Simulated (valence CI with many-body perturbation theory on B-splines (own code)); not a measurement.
**Cf¹⁷⁺ in brief**

Calculated by relativistic CI+MBPT: three valence electrons over a frozen Dirac-Fock core [Xe] 4f14 5d10, radial functions for each j: 7 s, 7 p, 7 d, 7 f, 4 g, 2 h, with the one-electron correlation potential Σ1, the two-electron term Σ2, the three-electron term Σ3, Breit, model QED; selected CI, second order for the rest, scaled by the run's own slope (own B-spline code, finite nucleus).

No measured spectrum was set against this ion. As an estimate, terms of the open shell hold to a few per cent of their energy, and close levels can change places; configurations with another count of f electrons can be misplaced by thousands of cm⁻¹.

Levels are named by their leading jj configuration (3d3/2^4 stands for four electrons in 3d with j = 3/2), which in mixed levels can hold well under half, so a name can repeat and another be missing.

Rates and lifetimes use the calculated energies. Strong lines usually hold to 10 to 20 %, long lifetimes can be off by a factor of two.

Task: What is the ground level?

Result: (5f5/2 6s^2) J=5/2, composition 99 % 5f.6s2 2F°, g = 0.855.

Task: Among levels below 805980 cm⁻¹, which E1 lines absorb most strongly from the ground level?

Result: to (5f5/2 6s 6p3/2) J=7/2 at 21.00 nm, f = 0.702; to (5f5/2 6s 6p3/2) J=3/2 at 20.58 nm, f = 0.242; to (5f7/2 6s 6p3/2) J=5/2 at 21.70 nm, f = 0.232.

Task: Name the longest-lived excited levels whose lifetime is computed, and their main decay.

Result: (6s^2 6p1/2) J=1/2 at 21752 cm⁻¹ lives 4.56 s, mostly by E2 to (5f5/2 6s^2) J=5/2; (5f5/2 5f7/2 6s) J=11/2 at 246610 cm⁻¹ lives 22.8 ms, mostly by M1 to (5f5/2 5f7/2 6s) J=9/2; (5f7/2^2 6s) J=13/2 at 232970 cm⁻¹ lives 18.7 ms, mostly by M1 to (5f5/2 5f7/2 6s) J=11/2.

Task: How well does LS coupling describe the low levels?

Result: Among the lowest 20 levels the leading LS term, summed over configurations, holds 67 % on average. For single configurations the figures are 64 % in LS and 79 % in jj coupling. Terms mix most in the J = 9/2 level at 223350 cm⁻¹, where the leading one holds 36 %.

Task: What is the ionisation energy?

Result: 325.32 eV; NIST lists 334 ± 16 eV (theoretical).

Run time: the run behind this needed 95 s on one thread of Intel Xeon at 2.3 GHz. The host was shared with other jobs.
